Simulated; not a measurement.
The gradient vanishes at this geometry of [CH5]+ (point group D3h).

```xyz
6

C      0.0000     0.0000     0.0000
H      0.0000     0.0000     1.1300
H      0.0000     0.0000    -1.1300
H      1.1212     0.0000     0.0000
H     -0.5606     0.9710     0.0000
H     -0.5606    -0.9710     0.0000
```
Charge +1, spin multiplicity 1.

### Question
A frequency calculation with PBE/6-31G, restricted follows. What does it show?

### Answer
Saddle of order 2, 320i, 320i cm⁻¹. Vibrational wavenumbers (cm⁻¹): 320i, 320i, 1102, 1398, 1398, 1498, 1498, 2678, 2786, 2965, 2965, 2992. The lowest imaginary mode moves mainly H2, H3. Stepping along it and relaxing lowers the energy by 1.61 kcal/mol: the bonds are kept, in a shape that is five-coordinate with largest angles of 135° and 135° (that point against this one: sorted bond angles differing by up to 45°), and the point group is then C4v (minimum).
